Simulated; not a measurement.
Correlation energies from several functionals, in hartree. Species: Ge3+ [Ar] 3d10 4s1; Og [Rn] 5f14 6d10 7s2 7p6; Ca [Ar] 4s2. All-electron calculation, non-relativistic Kohn-Sham, PBE, spin-polarised, spherical densities, point nucleus. Program: a radial shooting solver on a logarithmic mesh with Libxc functionals. Every spin shell is full or empty, so the densities are truly spherical. Functionals are evaluated on that one density, not self-consistently.

| functional | Ge3+ | Og | Ca |
|---|---|---|---|
| PW92 | -2.7115 | -12.886 | -1.5764 |
| VWN5 | -2.7246 | -12.934 | -1.5834 |
| Wigner | -1.5365 | -6.4050 | -1.0191 |
| PBE | -1.4261 | -7.8584 | -0.77391 |
| PBEsol | -1.6314 | -8.7232 | -0.90015 |
| LYP | -1.4364 | -6.5808 | -0.83229 |
| P86 | -1.6166 | -8.7845 | -0.88923 |
| PW91 | -1.5522 | -8.3903 | -0.84681 |
| AM05 | -2.5032 | -12.236 | -1.4325 |
| OP (B88) | -1.3925 | -6.4979 | -0.79641 |
| TPSS | -1.4277 | -7.8527 | -0.77939 |
| SCAN | -1.4309 | -7.9069 | -0.77301 |
| r2SCAN | -1.4399 | -7.9113 | -0.78040 |
| B95 | -1.7253 | -9.8547 | -0.91181 |

Timing: 3 timed runs behind this took 0.36 to 0.75 s of wall time each, on one thread (processor not recorded).
